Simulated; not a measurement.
`C[CH](C)[GeH3]` and `BOC(C)C` differ in one atom or group.

PBE0-D4/def2-TZVP geometries, multiplicity 1. Each molecule was computed in one conformer, which needn't be the lowest.

Scalar relativity is left out up to krypton.

```json
{"property": "zero-point energy (PBE0-D4/def2-TZVP) / kJ/mol", "`C[CH](C)[GeH3]`": "305.8"}
{"property": "HOMO–LUMO gap (ωB97M-V/def2-TZVPP) / eV", "`C[CH](C)[GeH3]`": "12.37"}
{"property": "size of the dipole moment (ωB97M-V/def2-TZVPP) / D", "`C[CH](C)[GeH3]`": "0.84"}
{"property": "ideal-gas entropy at 298 K and 1 bar (rigid rotor, harmonic PBE0-D4/def2-TZVP) / J/(mol·K)", "`C[CH](C)[GeH3]`": "340"}
{"property": "HOMO–LUMO gap (PBE/def2-TZVPP) / eV", "`C[CH](C)[GeH3]`": "6.70"}
{"property": "LUMO energy (B3LYP/def2-TZVPP) / eV", "`C[CH](C)[GeH3]`": "0.48"}
```

Q: What does the change do to each property? (Best estimate.)

A: the program gave:
| property | `BOC(C)C` | shift |
| --- | --- | --- |
| zero-point energy (PBE0-D4/def2-TZVP) / kJ/mol | 315.5 | 9.7 |
| HOMO–LUMO gap (ωB97M-V/def2-TZVPP) / eV | 12.38 | 0.01 |
| size of the dipole moment (ωB97M-V/def2-TZVPP) / D | 1.83 | 0.99 |
| ideal-gas entropy at 298 K and 1 bar (rigid rotor, harmonic PBE0-D4/def2-TZVP) / J/(mol·K) | 330 | -10 |
| HOMO–LUMO gap (PBE/def2-TZVPP) / eV | 5.73 | -0.97 |
| LUMO energy (B3LYP/def2-TZVPP) / eV | -0.53 | -1.01 |

With PBE0 the HOMO falls by 0.56 eV and the LUMO falls by 1.05 eV, so the gap narrows by about 0.49 eV. PBE moves the HOMO by -0.28 eV and ωB97M-V by -0.77 eV. Dipoles are sizes alone; their direction can turn. Modes under 60 cm⁻¹, often nearly free rotors, make the harmonic entropy too high.

B3LYP here is the variant with VWN-RPA as its local correlation; programs differ in this.

Positive LUMOs are unbound, so they and the gaps depend on the basis.

Wall times of runs on species here (14 atoms): PBE0-D4/def2-TZVPP single point (2 runs), 2.9 to 10 s each; B97M-V/def2-TZVPP single point (2 runs), 8.5 to 25 s each; wB97M-V/def2-TZVPP single point (2 runs), 11 to 37 s each; PBE0-D4/def2-TZVP relaxation (2 runs), 18 to 56 s each; PBE0-D4/def2-TZVP vibrational analysis (2 runs), 2.8 to 12 min each. They ran on 2 to 4 threads (processor not recorded). The program was a development build.
